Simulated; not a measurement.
Consider the ligand exchange at a Mo–F bond: `C[O][Mo]([F])(=[S])([O]C)[O]C` + HCl → `C[O][Mo](=[S])([Cl])([O]C)[O]C` + H–F.

Gas-phase electronic energies from the program, PBE0-D4/def2-TZVP geometries. CCSD(T)/CBS is the MP2 limit (def2-TZVPP, def2-QZVPP) plus CCSD(T) − MP2 in def2-TZVPP, frozen cores. This one scheme is used for every species. Functionals use def2-TZVPP. Elements past krypton have def2 core potentials. For Mo outer-core shells are correlated without core-valence functions, which leaves a few kJ/mol of doubt a bond. Each species was taken in one conformer, which may not be the lowest.

`C[O][Mo]([F])(=[S])([O]C)[O]C`:

Cartesian coordinates in Å:
```
C -2.109 0.786 1.659
O -1.163 1.085 0.674
Mo 0.433 0.303 0.169
F 1.374 -0.772 -1.097
S 1.745 0.544 1.791
O 0.832 1.645 -1.031
C 1.356 1.807 -2.312
O -0.373 -1.340 0.559
C 0.042 -2.670 0.462
H -3.045 1.297 1.422
H -2.276 -0.296 1.689
H -1.745 1.117 2.637
H 2.169 2.538 -2.276
H 1.738 0.849 -2.677
H 0.576 2.171 -2.988
H -0.838 -3.314 0.395
H 0.622 -2.939 1.352
H 0.665 -2.811 -0.426
```

HCl:

```xyz
2

Cl   -0.449   -0.178    0.419
H     0.449    0.178   -0.419
```

`C[O][Mo](=[S])([Cl])([O]C)[O]C`:

```xyz
18

C     2.063    0.395   -0.259
O     0.695    0.696   -0.216
Mo   -0.716   -0.548   -0.369
S    -0.378   -1.472   -2.214
Cl   -2.663   -1.373    0.620
O    -1.737    0.950   -0.746
C    -1.495    2.056   -1.570
O     0.179   -1.632    0.852
C     0.253   -1.739    2.240
H     2.297   -0.462    0.383
H     2.625    1.268    0.083
H     2.363    0.146   -1.284
H    -0.501    2.463   -1.352
H    -2.254    2.815   -1.371
H    -1.534    1.757   -2.623
H    -0.745   -1.961    2.635
H     0.613   -0.806    2.689
H     0.935   -2.552    2.500
```

H–F:

Cartesian coordinates in Å:
```
F -0.022 0.364 0.280
H 0.022 -0.364 -0.280
```

```tsv
level	ΔE (kJ/mol)
PBE-QIDH	2.8
r2SCAN	23.3
r2SCANh	21.0
MP2/def2-SVP	6.1
```

(1) What does CCSD(T)/CBS give? (Best estimate.)

Largest T1 diagnostic among the species: 0.024, so the coupled-cluster value is less sure than usual.

Results:

(1) Computed: +2.4 kJ/mol. The listed levels differ from it by 0.4, 20.9, 18.6, 3.7 kJ/mol.

From BLYP to BHLYP (50 % exact exchange), in def2-TZVPP and without D4, ΔE moves by −7.0 kJ/mol. Leaving LDA and LC-ωPBE aside and taking each functional with its dispersion term where it has one, the values, not all of them listed here, spread over 25.1 kJ/mol, from PBE-QIDH to CAM-B3LYP-D4.

CCSD(T)/CBS has its own doubt, a few kJ/mol and more with outer-core shells, so smaller differences from it don't rank the levels.

Wall times of runs on species here (2 to 18 atoms): CCSD(T)/def2-QZVPP single point (2 runs), 0.75 to 0.95 s each on 2 threads; PBE0-D4/def2-TZVP vibrational analysis (2 runs), 1.2 to 1.5 s each on 2 threads; B3LYP-D4/def2-TZVPP single point (4 runs), 0.25 to 4.8 s each on 2 to 4 threads, plus one NVIDIA H100 GPU for 2 of the runs; CCSD(T)/def2-SVP single point (4 runs), 0.1 to 5.5 s each on 2 to 4 threads, plus one NVIDIA H100 GPU for 2 of the runs; MP2/def2-QZVPP single point (2 runs), 6.5 to 10 s each on one NVIDIA H100 GPU, with 4 threads; CCSD(T)/def2-TZVPP single point (4 runs), 0.25 to 55 s each on 2 to 4 threads, plus one NVIDIA H100 GPU for 2 of the runs. The processor was AMD EPYC 7R13 (where recorded). Some hosts and some GPUs were shared, and the program was a development build.
